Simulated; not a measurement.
`[BH2][AlH][SiH3]` + `C=N` → `C=[N][AlH][SiH3]` + BH₃ at 298.15 K and 1 bar (cleavage of the Al–B bond).

Calculated with an electronic-structure code (gas phase, PBE0-D4/def2-TZVP geometries, no zero-point term in ΔE). CCSD(T)/CBS adds triple-zeta CCSD(T) − MP2 to the extrapolated MP2 energy (def2 sets, frozen cores). This one scheme is used for every species. One conformer a species, not always the lowest.

```json
{"species": "`[BH2][AlH][SiH3]`", "CCSD(T)/CBS energy (Eh)": "-559.42478", "H − E (kJ/mol)": "152.3", "S (J/(mol·K))": "343.5"}
{"species": "`C=N`", "CCSD(T)/CBS energy (Eh)": "-94.52360", "H − E (kJ/mol)": "115.3", "S (J/(mol·K))": "227.0"}
{"species": "`C=[N][AlH][SiH3]`", "CCSD(T)/CBS energy (Eh)": "-627.43666", "H − E (kJ/mol)": "183.1", "S (J/(mol·K))": "357.6"}
{"species": "BH₃", "CCSD(T)/CBS energy (Eh)": "-26.55200", "H − E (kJ/mol)": "78.7", "S (J/(mol·K))": "188.3"}
```

H − E and S are ideal-gas, rigid-rotor, harmonic terms from PBE0-D4/def2-TZVP, for one conformer and one mirror image of each species. 1 Eh = 2625.50 kJ/mol, R = 8.31446 J/(mol·K).

Q: By hand: ΔE, ΔH, ΔS and ΔG.

A: ΔE = (-627.43666) + (-26.55200) − (-559.42478) − (-94.52360) = -0.04028 Eh = -105.8 kJ/mol. Δ(H − E) = 183.1 + 78.7 − 152.3 − 115.3 = -5.8, so ΔH = -111.6 kJ/mol. ΔS = 357.6 + 188.3 − 343.5 − 227.0 = -24.6 J/(mol·K). ΔG = -111.6 − 298.15 × (-24.6)/1000 = -104.3 kJ/mol.

Q: By hand: the equilibrium constant, and the temperature at which ΔG would vanish if ΔH and ΔS stayed fixed.

A: log₁₀ K = −ΔG/(RT ln 10) = 18.3. ΔG = 0 at ΔH/ΔS = 4537 K, far beyond where these terms or the molecules hold.

ΔH outweighs TΔS. A doubt of 5 kJ/mol in ΔE shifts log₁₀ K by 0.9 here. Other conformers and mirror images would add mixing entropy, several J/(mol·K) or more a flexible species. Modes under 60 cm⁻¹, often nearly free rotors, make the harmonic entropy too high. These are equilibria of isolated gas molecules and say nothing of rates. Largest T1 diagnostic: 0.015 (customary marks: 0.02 for closed shells, 0.045 for open ones).

Wall times of runs on species here (4 to 10 atoms): PBE0-D4/def2-TZVP relaxation (4 runs), 2 s to 3.9 min each; PBE0-D4/def2-TZVP vibrational analysis (4 runs), 3.5 s to 2.1 min each. They ran on 2 threads of AMD EPYC 9B14 or Intel Xeon 6975P-C (where recorded). Some hosts were shared, and the program was a development build.
